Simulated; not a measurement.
Reactions of `BB[SiH2]O`.

Calculated with an electronic-structure code (gas phase, PBE0-D4/def2-TZVP geometries, no zero-point term in ΔE). CCSD(T)/CBS is the MP2 limit (def2-TZVPP, def2-QZVPP) plus CCSD(T) − MP2 in def2-TZVPP, frozen cores. This one scheme is used for every species. Scalar relativity is left out up to krypton. One conformer a species, not always the lowest. Close contacts that the SMILES don't draw, and that count in the energies: H···B 1.34 Å in `BB[SiH2]O`.

Task: Order these by ΔE at CCSD(T)/CBS, lowest first. (Best estimate.)
A. `BB[SiH2]O` + `CO[SiH](O)F` → `BO[SiH](O)F` + `CB[SiH2]O`
B. `BB[SiH2]O` + `[ZnH2]` → `O[SiH2][BH][ZnH]` + BH₃
C. `BB[SiH2]O` + `NC[SiH3]` → `NC([SiH3])[SiH2]O` + `BB`
D. `BB[SiH2]O` + H–F → `BB[SiH2]F` + H₂O
E. `BB[SiH2]O` + `BN` → `BN[SiH2]O` + `BB`
F. `BB[SiH2]O` + `OC(O)F` → `O[SiH2]OC(O)F` + `BB`

Result: A (-203.5 kJ/mol), F (-103.4 kJ/mol), E (-48.2 kJ/mol), D (-26.7 kJ/mol), C (+10.6 kJ/mol), B (+39.4 kJ/mol).

Largest T1 diagnostic: 0.016, for `[ZnH2]`.

Wall-clock times of runs on species here: PBE0-D4/def2-TZVP vibrational analysis (14 runs), 0.8 s to 2.7 min each. They ran on 2 to 4 threads of Arm Neoverse V1 or Arm Neoverse V2 (where recorded). Some shared hosts; development build.
